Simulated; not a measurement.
Results at the PBE0-D4/def2-TZVP geometry: HOMO–LUMO gap (PBE/def2-TZVPP) 5.68 eV; HOMO energy (ωB97M-V/def2-TZVPP) -9.70 eV; HOMO energy (PBE0/def2-TZVPP) -7.27 eV.

Each molecule was computed in one conformer, which needn't be the lowest.

**Question.** Which molecule gave them?
A. `P[SiH2][GaH2]`
B. `C[C]1(N)[AlH][SiH2]1`
C. `C[CH](O)[GeH3]`
D. `CC(N)CO`

**Answer.** D. The others give `C[CH](O)[GeH3]`: 6.19, -10.15, -7.86; `P[SiH2][GaH2]`: 3.42, -9.48, -7.49; `C[C]1(N)[AlH][SiH2]1`: 2.57, -7.80, -5.72.

Wall times of runs on species here: PBE0-D4/def2-TZVP vibrational analysis (3 runs), 1.9 to 3.3 min each. They ran on 2 to 4 threads of Arm Neoverse V2 or Intel Xeon Platinum 8488C. Shared hosts; development build.
